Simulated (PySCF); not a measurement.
## Static response to an electric field

Ga(OMe)3, C3H9GaO3.
Cartesian coordinates in Å at the PBE0-D3(BJ)/def2-SVP level; atoms count from 1:
```
atom  x, y, z in Å
Ga1    0.0005   -0.0090    0.0086
O2     1.4221    0.4063   -0.9559
C3     2.5971   -0.3584   -0.9959
H4     2.5747   -1.2350   -0.3238
H5     3.4629    0.2635   -0.7074
H6     2.7793   -0.7256   -2.0216
O7    -1.4322    1.0251   -0.0490
C8    -1.5322    2.1783   -0.8409
H9    -0.6264    2.3806   -1.4397
H10   -1.7186    3.0620   -0.2050
H11   -2.3834    2.0870   -1.5389
O12    0.0107   -1.4466    1.0391
C13   -1.0721   -1.8249    1.8473
H14   -0.7316   -1.9676    2.8881
H15   -1.4937   -2.7857    1.5017
H16   -1.8914   -1.0840    1.8600
```

Level: PBE0/def2-SVPD (PySCF), static field, nuclei fixed, core orbitals frozen in the response. The polarisability tensor in these axes (au):

```
x   80.65 -4.49 -6.35
y   -4.49 76.68 -9.51
z   -6.35 -9.51 70.58
```

Diagonalise the tensor; give its mean and Δα, where Δα² is half the sum of the squared differences of the eigenvalues.

Principal values 60.63, 83.53 and 83.75 au; mean 75.97 au = 11.26 Å³ = 12.53 × 10⁻⁴⁰ C²·m²/J; Δα = 23.01 au (30 % of the mean).

What is the dipole moment?

0.03 D at this geometry.

What depolarisation ratio follows for Rayleigh scattering of linearly polarised light, taking the static tensor?

ρ = 3Δα²/(45ᾱ² + 4Δα²) = 1588.9/(259721 + 2118.5) = 0.00607.

Molar refractivity from α?

Lorentz–Lorenz: R = (4π/3)N_A α = 2.5225 cm³/(mol·Å³) × 11.26 Å³ = 28.4 cm³/mol, in the limit of long wavelengths.

What are the principal values of the traceless quadrupole moment, Θ = ½Σq(3rr − r²1), about the centre of nuclear charge?

-0.95, -0.72, 1.67 D·Å. The electronic extent ⟨r²⟩ about the same centre is 1243 bohr², a root-mean-square distance of 2.06 Å for the 82 electrons.

Refractivity n − 1 of an ideal gas of it at 298.15 K and 1 atm, from the electronic α?

N = p/kT = 2.4615 × 10¹⁹ cm⁻³, so n − 1 = 2π × N × 11.26 × 10⁻²⁴ cm³ = 1741 × 10⁻⁶ at long wavelengths.

Form Σ f/ω² (atomic units) for the 15 lowest TDDFT singlets, given as eV and f, and set it beside the mean polarisability, which is this sum over all singlets: 5.55, 0.0000; 5.55, 0.0000; 6.12, 0.0218; 6.12, 0.0223; 6.40, 0.0375; 6.89, 0.0001; 7.08, 0.1262; 7.09, 0.1282; 7.11, 0.0007; 7.12, 0.0083; 7.74, 0.0001; 7.74, 0.0000; 7.75, 0.0000; 7.85, 0.0642; 8.01, 0.0022.

They add up to 6.24 au, 8.2 % of the 75.97 au; the largest single term is 1.89 au, from the state at 7.09 eV. Terms in order: 0.00, 0.00, 0.43, 0.44, 0.68, 0.00, 1.86, 1.89, 0.01, 0.12, 0.00, 0.00, 0.00, 0.77, 0.03 au. Higher excitations give the rest. The strengths listed sum to 0.412.

One conformer (not necessarily the lowest) at the PBE0-D3(BJ)/def2-SVP geometry, without solvent, vibrations or thermal averaging. The calculation is non-relativistic, for gallium too.

The TDDFT PBE0/def2-SVPD run behind this (16 atoms in its input) took 2.1 min on one thread of Arm Neoverse N1, with a peak memory of 0.99 GiB. The host was shared, so the time is rough.
